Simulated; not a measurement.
C$_{2}$H$_{5}$FInN at its PBE0-D4/def2-TZVP geometry, where that method's forces vanish. The species carries charge 0 and has multiplicity 1. In takes the def2 core potential. The bonds changed during the relaxation, so this is another structure than the one it started from.

```
atom   x (Å)   y (Å)   z (Å)
  C1   0.268  -0.065  -1.335
  C2   0.514  -0.241   0.115
  F3   0.469  -1.524   0.470
  N4   0.740   0.587   1.030
 In5  -1.227   0.078   2.880
  H6   0.952  -0.692  -1.909
  H7  -0.751  -0.395  -1.549
  H8   0.381   0.976  -1.631
  H9   0.763   1.536   0.672
 H10  -2.109  -0.261   1.257
```

**Question.** For each bond, give half the difference of the two atoms' forces along it (eV/Å; positive pushes the atoms apart) under PBE-D4, r2SCAN-D4, B3LYP-D4, ωB97M-V in def2-TZVPP. (Estimate.)

**Answer.** The program gave:
| bond | length (Å) | PBE-D4 | r2SCAN-D4 | B3LYP-D4 | ωB97M-V |
| --- | --- | --- | --- | --- | --- |
| C1–C2 | 1.481 | -0.30 | -0.13 | 0.06 | 0.17 |
| C1–H6 | 1.092 | 0.11 | -0.03 | -0.05 | -0.10 |
| C1–H7 | 1.093 | 0.11 | -0.02 | -0.07 | -0.10 |
| C1–H8 | 1.088 | 0.10 | -0.02 | -0.06 | -0.08 |
| C2–F3 | 1.332 | 0.56 | 0.33 | 0.36 | 0.24 |
| C2–N4 | 1.254 | 0.62 | 0.25 | -0.01 | -0.11 |
| N4–H9 | 1.014 | 0.14 | -0.01 | -0.07 | -0.03 |
| In5–H10 | 1.878 | 0.15 | -0.04 | 0.10 | -0.10 |

B3LYP here is the variant with VWN-RPA as its local correlation; programs differ in this.

Wall-clock times of runs on this molecule (10 atoms): PBE-D4/def2-TZVPP single point, 2.9 s; PBE0-D4/def2-TZVPP single point, 3.1 s; r2SCAN-D4/def2-TZVPP single point, 5.5 s; B97M-V/def2-TZVPP single point, 10 s; PBE0-D4/def2-TZVP relaxation, 62 s; PBE0-D4/def2-TZVP vibrational analysis, 2.5 min. They ran on 4 threads of Arm Neoverse V1. The hosts were shared, and the program was a development build.
